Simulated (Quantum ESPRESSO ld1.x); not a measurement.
Values are calculated unless marked as measured or tabulated.
All-electron atom: Fm VI in [Rn] 5f9 (the NIST ground configuration). Code: ld1.x of Quantum ESPRESSO 7.5. Model: Dirac Kohn-Sham, PBEsol, spin-unpolarised, spherical densities, point nucleus; open shells are shared between the two j in proportion to 2j + 1.

Normalised radial functions P(r) = r R(r) (large component), r in bohr:

r            6p1/2    5f7/2
0.0005019   0.0115   0.0000
0.0005796   0.0129   0.0000
0.0006694   0.0144   0.0000
0.0007793   0.0162   0.0000
0.0009      0.0182   0.0000
0.001039    0.0205   0.0000
0.0012      0.0231   0.0000
0.001386    0.0260   0.0000
0.001601    0.0295   0.0000
0.001864    0.0337   0.0000
0.002152    0.0383   0.0000
0.002486    0.0436   0.0000
0.002871    0.0497   0.0000
0.003315    0.0568   0.0000
0.003829    0.0649   0.0000
0.004457    0.0748   0.0000
0.005148    0.0855   0.0000
0.005945    0.0976   0.0000
0.006866    0.1111   0.0001
0.007929    0.1259   0.0001
0.009158    0.1418   0.0002
0.01066     0.1591   0.0003
0.01231     0.1754   0.0005
0.01422     0.1903   0.0008
0.01642     0.2022   0.0013
0.01896     0.2091   0.0021
0.02208     0.2081   0.0036
0.0255      0.1961   0.0059
0.02945     0.1705   0.0095
0.03401     0.1289   0.0151
0.03927     0.0704   0.0236
0.04536    -0.0034   0.0365
0.0528     -0.0922   0.0565
0.06098    -0.1765   0.0837
0.07043    -0.2464   0.1211
0.08134    -0.2848   0.1705
0.09393    -0.2749   0.2328
0.1085     -0.2060   0.3069
0.1263     -0.0710   0.3933
0.1459      0.0954   0.4743
0.1684      0.2607   0.5415
0.1945      0.3750   0.5783
0.2247      0.3910   0.5670
0.2615      0.2737   0.4859
0.302       0.0499   0.3354
0.3488     -0.2252   0.1174
0.4029     -0.4638  -0.1505
0.4653     -0.5764  -0.4380
0.5373     -0.5056  -0.7072
0.6255     -0.2331  -0.9302
0.7224      0.1471  -1.0552
0.8343      0.5440  -1.0869
0.9635      0.8591  -1.0342
1.113       1.0285  -0.9179
1.285       1.0368  -0.7636
1.496       0.9024  -0.5868
1.728       0.6968  -0.4265
1.995       0.4755  -0.2876
2.304       0.2850  -0.1780
2.661       0.1486  -0.1001
3.074       0.0664  -0.0504
3.578       0.0234  -0.0211
4.132       0.0071  -0.0078
4.772       0.0017  -0.0024

6p1/2: eigenvalue -96.684 eV, 4 radial nodes at r = 0.0451, 0.135, 0.310, 0.685 bohr, <r> = 1.32 bohr, 90 % of the charge inside 1.87 bohr. 5f7/2: eigenvalue -68.017 eV, 1 radial node at r = 0.372 bohr, <r> = 1.01 bohr, 90 % of the charge inside 1.56 bohr.

The calculation behind this took 1.3 s of wall time on one thread (processor not recorded).
